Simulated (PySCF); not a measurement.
Intended: CH$_{8}$Si$_{2}$, triplet, at the geometry of the source list (a higher spin typed on purpose: for a closed-shell molecule this is an excited state), CAMB3LYP/6-31+G* (PySCF).

PySCF was given this input:
```python
from pyscf import gto, scf, dft

mol = gto.Mole()
mol.atom = '''
    Si    1.44960000    0.72700000    0.00300000
    C     0.22650000   -0.71960000   -0.12960000
    Si   -1.60030000   -0.24820000    0.08260000
    H     2.82150000    0.23370000   -0.16280000
    H     1.16780000    1.71040000   -1.04620000
    H     1.32870000    1.35930000    1.31920000
    H     0.48610000   -1.47070000    0.61780000
    H     0.35570000   -1.20270000   -1.09860000
    H    -1.98560000    0.72250000   -0.94390000
    H    -1.81040000    0.33260000    1.41120000
    H    -2.43960000   -1.44440000   -0.05260000
'''
mol.basis = '6-31+g*'
mol.spin = 2
mol.verbose = 4
mol.build()

mf = dft.UKS(mol)
mf.xc = 'camb3lyp'
mf.omega = 0
mf.kernel()
```

What the program printed (banner, timings and long lists left out):

```
PySCF version 2.14.0

[INPUT] verbose = 4
[INPUT] num. atoms = 11
[INPUT] num. electrons = 42
[INPUT] charge = 0
[INPUT] spin (= nelec alpha-beta = 2S) = 2
[INPUT] symmetry False subgroup None
[INPUT] Mole.unit = angstrom
[INPUT] Symbol           X                Y                Z      unit          X                Y                Z       unit  Magmom
[INPUT]  1 Si     1.449600000000   0.727000000000   0.003000000000 AA    2.739346990170   1.373830892559   0.005669178374 Bohr   0.0
[INPUT]  2 C      0.226500000000  -0.719600000000  -0.129600000000 AA    0.428022967214  -1.359846919237  -0.244908505744 Bohr   0.0
[INPUT]  3 Si    -1.600300000000  -0.248200000000   0.082600000000 AA   -3.024128717141  -0.469030024117   0.156091377889 Bohr   0.0
[INPUT]  4 H      2.821500000000   0.233700000000  -0.162800000000 AA    5.331862260460   0.441628995311  -0.307647413079 Bohr   0.0
[INPUT]  5 H      1.167800000000   1.710400000000  -1.046200000000 AA    2.206822168267   3.232187563456  -1.977031471520 Bohr   0.0
[INPUT]  6 H      1.328700000000   1.359300000000   1.319200000000 AA    2.510879101710   2.568704721121   2.492926703526 Bohr   0.0
[INPUT]  7 H      0.486100000000  -1.470700000000   0.617800000000 AA    0.918595869151  -2.779220211398   1.167472799756 Bohr   0.0
[INPUT]  8 H      0.355700000000  -1.202700000000  -1.098600000000 AA    0.672175582508  -2.272773610014  -2.076053120447 Bohr   0.0
[INPUT]  9 H     -1.985600000000   0.722500000000  -0.943900000000 AA   -3.752240192936   1.365327124998  -1.783712488977 Bohr   0.0
[INPUT] 10 H     -1.810400000000   0.332600000000   1.411200000000 AA   -3.421160175913   0.628522909030   2.666781506986 Bohr   0.0
[INPUT] 11 H     -2.439600000000  -1.444400000000  -0.052600000000 AA   -4.610175853489  -2.729520414322  -0.099399594152 Bohr   0.0

nuclear repulsion = 150.563967781073
number of shells = 44
number of NR pGTOs = 173
number of NR cGTOs = 78
basis = 6-31+g*
ecp = {}

******** <class 'pyscf.dft.uks.UKS'> ********
method = UKS
initial guess = minao
damping factor = 0
level_shift factor = 0
DIIS = <class 'pyscf.scf.diis.CDIIS'>
diis_start_cycle = 1
diis_space = 8
diis_damp = 0
SCF conv_tol = 1e-09
SCF conv_tol_grad = None
SCF max_cycles = 50
direct_scf = True
direct_scf_tol = 1e-13
number electrons alpha = 22  beta = 20
XC library pyscf.dft.libxc version 7.1.2
    S. Lehtola, C. Steigemann, M. J. T. Oliveira, and M. A. L. Marques,  SoftwareX 7, 1–5 (2018)
XC functionals = camb3lyp
    T. Yanai, D. P. Tew, and N. C. Handy,  Chem. Phys. Lett. 393, 51 (2004)
radial grids:
    Treutler-Ahlrichs [JCP 102, 346 (1995); DOI:10.1063/1.469408] (M4) radial grids

becke partition: Becke, JCP 88, 2547 (1988); DOI:10.1063/1.454033
pruning grids: <function nwchem_prune>
grids dens level: 3
symmetrized grids: False
atomic radii adjust function: <function treutler_atomic_radii_adjust>
small_rho_cutoff = 0
Set gradient conv threshold to 3.16228e-05
tot grids = 130944
init E= -640.685962188207

cycle= 1 E= -640.694690652335  delta_E= -0.00873  |g|= 0.245  |ddm|= 5.99

cycle= 2 E= -640.738745443568  delta_E= -0.0441  |g|= 0.195  |ddm|=  2.4

cycle= 3 E= -640.763566114638  delta_E= -0.0248  |g|= 0.0416  |ddm|= 1.81

cycle= 4 E= -640.769858707357  delta_E= -0.00629  |g|= 0.0228  |ddm|= 0.422

cycle= 5 E= -640.772225430003  delta_E= -0.00237  |g|= 0.0118  |ddm|= 0.433

cycle= 6 E= -640.772859624326  delta_E= -0.000634  |g|= 0.00618  |ddm|= 0.262

cycle= 7 E= -640.773023937105  delta_E= -0.000164  |g|= 0.00202  |ddm|= 0.171

cycle= 8 E= -640.773038931277  delta_E= -1.5e-05  |g|= 0.000606  |ddm|= 0.0206

cycle= 9 E= -640.773040294751  delta_E= -1.36e-06  |g|= 0.000247  |ddm|= 0.0161

cycle= 10 E= -640.773040530017  delta_E= -2.35e-07  |g|= 0.000156  |ddm|= 0.011

cycle= 11 E= -640.773040733054  delta_E= -2.03e-07  |g|= 0.000127  |ddm|= 0.00932

cycle= 12 E= -640.773040856198  delta_E= -1.23e-07  |g|= 0.00012  |ddm|= 0.00487

cycle= 13 E= -640.773040966704  delta_E= -1.11e-07  |g|= 0.000119  |ddm|= 0.00395

cycle= 14 E= -640.77304107217  delta_E= -1.05e-07  |g|= 0.00012  |ddm|= 0.0035

cycle= 15 E= -640.773040969471  delta_E= 1.03e-07  |g|= 0.000119  |ddm|= 0.0033

cycle= 16 E= -640.773040815912  delta_E= 1.54e-07  |g|= 0.000117  |ddm|= 0.00494

cycle= 17 E= -640.773040333419  delta_E= 4.82e-07  |g|= 0.000106  |ddm|= 0.0176

cycle= 18 E= -640.773039424259  delta_E= 9.09e-07  |g|= 7.46e-05  |ddm|= 0.045

cycle= 19 E= -640.773038977726  delta_E= 4.47e-07  |g|= 4.64e-05  |ddm|= 0.0423

cycle= 20 E= -640.773038904166  delta_E= 7.36e-08  |g|= 2.38e-05  |ddm|= 0.0195

cycle= 21 E= -640.773038890254  delta_E= 1.39e-08  |g|= 8.67e-06  |ddm|= 0.0108

cycle= 22 E= -640.773038890026  delta_E= 2.28e-10  |g|= 3.96e-06  |ddm|= 0.00126

Extra cycle  E= -640.773038890078  delta_E= -5.14e-11  |g|= 2.44e-06  |ddm|= 0.000149
converged SCF energy = -640.773038890078  <S^2> = 2.0149007  2S+1 = 3.0099174
```

Problem. Diagnose this run.

Solution. mf.omega = 0 was set on a range-separated functional. The run ends without an error, but with the wrong result: -640.77304 Eh against -621.56266 Eh for the correct input (-19.21 Eh). Mend: drop the line.
```diff
 mf.xc = 'camb3lyp'
-mf.omega = 0
 mf.kernel()
```
